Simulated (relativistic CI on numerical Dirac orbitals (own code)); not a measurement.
**Forbidden transitions in Bk⁶⁰⁺**

Computed by Dirac-Coulomb-Breit CI, KLI orbitals optimised for each configuration, a model potential for QED, unscaled Slater integrals (own radial code, finite nucleus).

Configurations in the expansion (outside the closed core [Ar] 3d10): 4s2 4p6 4d, 4s2 4p6 4f, 4s2 4p5 4d2, 4s2 4p5 4d 4f, 4s 4p6 4d2, 4s 4p6 4d 4f, 4s2 4p6 5s, 4s2 4p6 5p, 4s2 4p6 5d, 4s2 4p5 4d 5s, 4p6 4d2 4f, 4s2 4p6 5f, 4s 4p6 4f 5s, 4s2 4p5 4d 5p, 4s2 4p6 5g, 4s2 4p5 4d 5d, 4s 4p6 4d 5s, 4p6 4d3, 4p5 4d4, 4p5 4d3 4f, 4p6 4d 4f2, 4p6 4f3, 4p5 4d2 4f2, 4p5 4d 4f3, 4p6 4f2 5s, 4s 4p6 4f2, 4s 4p5 4f3, 4s 4p6 4f 5p, 4s 4p5 4f2 5p, 4p6 4f2 5p. Double excitations out of closed p, d and f shells are left out; levels of such configurations are missing from the list, as are those of other unlisted configurations, and high levels can miss mixing partners. These lack a partner that the ground configuration has and come out too high: 4s2 4p5 4d 5s, 4s2 4p5 4d 5p, 4s2 4p5 4d 5d, 4s2 4p6 5d, 4s2 4p6 5f.

| λ vac (nm) | Lower | Upper | Type | A (s⁻¹) | gf | Branching (%) |
| --- | --- | --- | --- | --- | --- | --- |
| 1.0780 | 4s2 4p5 4d2 4D°_3/2 [3] | 4s2 4p5 4d 5s 2F°_7/2 [223] | E2 | 1.23e+09 | 1.72e-04 | 4.4 |
| 1.0795 | 4s2 4p5 4d2 4D°_5/2 [8] | 4s2 4p5 4d 5s 4F°_9/2 [229] | E2 | 1.79e+09 | 3.13e-04 | 8.0 |
| 1.0833 | 4s2 4p5 4d2 4F°_5/2 [5] | 4s2 4p5 4d 5s 2F°_7/2 [223] | E2 | 2.90e+09 | 4.09e-04 | 10.4 |
| 1.0837 | 4s2 4p5 4d2 4G°_9/2 [9] | 4s2 4p5 4d 5s 4F°_9/2 [229] | E2 | 3.21e+09 | 5.65e-04 | 14.3 |
| 1.0848 | 4s2 4p5 4d2 2G°_7/2 [6] | 4s2 4p5 4d 5s 2F°_7/2 [223] | E2 | 5.15e+09 | 7.27e-04 | 18.3 |
| 1.0851 | 4s2 4p5 4d2 4F°_7/2 [10] | 4s2 4p5 4d 5s 4F°_9/2 [229] | E2 | 3.27e+09 | 5.76e-04 | 14.5 |
| 1.0887 | 4s2 4p5 4d2 4P°_5/2 [12] | 4s2 4p5 4d 5s 4F°_9/2 [229] | E2 | 1.21e+09 | 2.15e-04 | 5.4 |
| 1.0901 | 4s2 4p5 4d2 2H°_11/2 [13] | 4s2 4p5 4d 5s 4F°_9/2 [229] | E2 | 2.74e+09 | 4.89e-04 | 12.2 |
| 1.0974 | 4s2 4p5 4d2 2P°_3/2 [7] | 4s2 4p5 4d 5s 2F°_7/2 [223] | E2 | 1.69e+09 | 2.44e-04 | 6.0 |
| 1.1580 | 4s2 4p5 4d2 4G°_9/2 [9] | 4s2 4p5 4d 5s 2F°_7/2 [223] | E2 | 2.43e+09 | 3.91e-04 | 8.7 |
| 1.1642 | 4s2 4p5 4d2 4G°_11/2 [25] | 4s2 4p5 4d 5s 4F°_9/2 [229] | E2 | 6.51e+09 | 1.32e-03 | 28.9 |
| 1.1645 | 4s2 4p6 4d 2D_5/2 [2] | 4s2 4p6 5s 2S_1/2 [179] | E2 | 1.15e+10 | 4.69e-04 | 2.6 |
| 1.1654 | 4s2 4p5 4d2 2H°_11/2 [13] | 4s2 4p5 4d 5s 2F°_7/2 [223] | E2 | 7.33e+09 | 1.19e-03 | 26.1 |
| 1.1664 | 4s2 4p5 4d2 2G°_7/2 [14] | 4s2 4p5 4d 5s 2F°_7/2 [223] | E2 | 1.80e+09 | 2.94e-04 | 6.4 |
| 1.1723 | 4s2 4p5 4d2 4F°_9/2 [27] | 4s2 4p5 4d 5s 4F°_9/2 [229] | E2 | 1.29e+09 | 2.65e-04 | 5.7 |
| 1.1787 | 4s2 4p5 4d2 2G°_9/2 [19] | 4s2 4p5 4d 5s 2F°_7/2 [223] | E2 | 1.80e+09 | 3.00e-04 | 6.4 |
| 1.1790 | 4s2 4p5 4d2 2F°_7/2 [28] | 4s2 4p5 4d 5s 4F°_9/2 [229] | E2 | 7.40e+08 | 1.54e-04 | 3.3 |
| 1.3399 | 4s 4p6 4d2 4F_3/2 [124] | 4p6 4d3 2G_7/2 [307] | E2 | 1.03e+09 | 2.21e-04 | n/a |
| 1.3445 | 4s 4p6 4d2 4F_3/2 [124] | 4p6 4d3 4P_3/2 [305] | E2 | 3.02e+09 | 3.27e-04 | n/a |
| 1.3491 | 4s 4p6 4d2 4F_5/2 [125] | 4p6 4d3 2G_7/2 [307] | E2 | 2.05e+09 | 4.47e-04 | n/a |
| 1.3496 | 4s 4p6 4d2 4F_3/2 [124] | 4p6 4d3 4F_5/2 [304] | E2 | 2.07e+09 | 3.39e-04 | n/a |
| 1.3498 | 4s 4p6 4d2 4F_5/2 [125] | 4p6 4d3 2H_9/2 [306] | E2 | 2.90e+09 | 7.92e-04 | n/a |
| 1.3589 | 4s 4p6 4d2 4F_5/2 [125] | 4p6 4d3 4F_5/2 [304] | E2 | 1.35e+09 | 2.25e-04 | n/a |
| 1.3748 | 4s 4p6 4d2 4P_1/2 [126] | 4p6 4d3 4F_5/2 [304] | E2 | 4.52e+08 | 7.68e-05 | n/a |
| 1.4641 | 4s 4p6 4d2 4F_5/2 [128] | 4p6 4d3 2H_9/2 [306] | E2 | 5.43e+08 | 1.74e-04 | n/a |
| 1.4644 | 4s 4p6 4d2 4F_7/2 [127] | 4p6 4d3 4P_3/2 [305] | E2 | 1.50e+09 | 1.92e-04 | n/a |
| 1.4672 | 4s 4p6 4d2 4F_3/2 [124] | 4p6 4d3 2D_3/2 [289] | E2 | 1.03e+09 | 1.33e-04 | n/a |
| 1.4688 | 4s 4p6 4d2 4F_5/2 [128] | 4p6 4d3 4P_3/2 [305] | E2 | 1.16e+09 | 1.50e-04 | n/a |
| 1.4704 | 4s 4p6 4d2 4F_7/2 [127] | 4p6 4d3 4F_5/2 [304] | E2 | 2.34e+09 | 4.54e-04 | n/a |
| 1.4765 | 4s 4p6 4d2 2G_9/2 [130] | 4p6 4d3 2G_7/2 [307] | E2 | 1.32e+09 | 3.46e-04 | n/a |
| 1.4774 | 4s 4p6 4d2 2G_9/2 [130] | 4p6 4d3 2H_9/2 [306] | E2 | 1.67e+09 | 5.46e-04 | n/a |
| 1.4782 | 4s 4p6 4d2 4F_5/2 [125] | 4p6 4d3 2D_3/2 [289] | E2 | 4.44e+09 | 5.82e-04 | n/a |
| 1.4792 | 4s 4p6 4d2 4P_3/2 [129] | 4p6 4d3 4F_5/2 [304] | E2 | 5.25e+08 | 1.03e-04 | n/a |
| 1.4859 | 4s 4p6 4d2 2F_5/2 [131] | 4p6 4d3 2H_9/2 [306] | E2 | 6.87e+08 | 2.27e-04 | n/a |
| 1.4923 | 4s 4p6 4d2 2G_7/2 [132] | 4p6 4d3 2H_9/2 [306] | E2 | 1.56e+09 | 5.20e-04 | n/a |
| 1.4969 | 4s 4p6 4d2 2F_5/2 [131] | 4p6 4d3 4F_5/2 [304] | E2 | 6.26e+08 | 1.26e-04 | n/a |
| 1.4970 | 4s 4p6 4d2 4P_1/2 [126] | 4p6 4d3 2D_3/2 [289] | E2 | 1.03e+09 | 1.38e-04 | n/a |
| 3.0064 | 4s2 4p5 4d 4f 4I_15/2 [79] | 4s2 4p5 4d 4f 2I_13/2 [168] | M1 | 3.27e+08 | 6.20e-04 | 47.7 |
| 3.0285 | 4s2 4p5 4d2 4G°_11/2 [25] | 4s2 4p5 4d2 2G°_9/2 [120] | M1 | 3.42e+08 | 4.70e-04 | 41.6 |
| 3.0679 | 4s2 4p5 4d2 2H°_11/2 [13] | 4s2 4p5 4d2 2H°_9/2 [101] | M1 | 3.35e+08 | 4.72e-04 | 45.3 |
| 3.0837 | 4s2 4p5 4d2 4F°_9/2 [27] | 4s2 4p5 4d2 2G°_9/2 [120] | M1 | 1.66e+08 | 2.36e-04 | 20.1 |
| 3.1009 | 4s2 4p5 4d2 2F°_7/2 [28] | 4s2 4p5 4d2 2F°_5/2 [122] | M1 | 3.18e+08 | 2.75e-04 | 23.1 |
| 3.1174 | 4s2 4p5 4d2 2P°_3/2 [30] | 4s2 4p5 4d2 2P°_1/2 [123] | M1 | 4.02e+08 | 1.17e-04 | 2.2 |
| 3.1381 | 4s2 4p5 4d 4f 4H_13/2 [90] | 4s2 4p5 4d 4f 2I_13/2 [168] | M1 | 1.62e+08 | 3.34e-04 | 23.6 |
| 3.1618 | 4s2 4p5 4d2 2G°_9/2 [19] | 4s2 4p5 4d2 2H°_9/2 [101] | M1 | 1.55e+08 | 2.32e-04 | 20.9 |

Terms are leading LS components. Brackets give the number of a level in order of energy, since labels repeat. The list gives strong lines, with weight on those to low levels, among the lowest 400 of 8280 levels, so that lines to higher ones, which can be the strongest, are missing. Levels whose partners in the same complex of configurations lie outside the list can be far off, and so can their lines. Rates are taken at the computed energies, electric ones in the length gauge.

At this charge energies of transitions that change n are usually good to better than 1 %, and those within a shell (Δn = 0) to a few per cent.

LS names give the leading component of a level, which can be under half, so a name can repeat, a term be missing and a line seem to break the LS rules.

Timing: the calculation behind this took 22 s (wall time) on one thread of Intel Xeon Platinum 8259CL (Skylake/Cascade Lake). The host was shared with other jobs, which can slow a run.
